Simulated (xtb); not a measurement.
Input for xtb:
```
$ xtb mol.xyz --gfn 1 --chrg 1 --json

# file mol.xyz
2

B     -0.00000000    -0.00000000    -0.70456544
O      0.00000000     0.00000000     0.44035340
```

### Question
What does this run give for the HOMO-LUMO gap, partial charges in atom order, total energy?

### Answer

- HOMO-LUMO gap = 4.59 eV
- partial charges in atom order = B1 1.05, O2 -0.05
- total energy = -5.447314 Ha
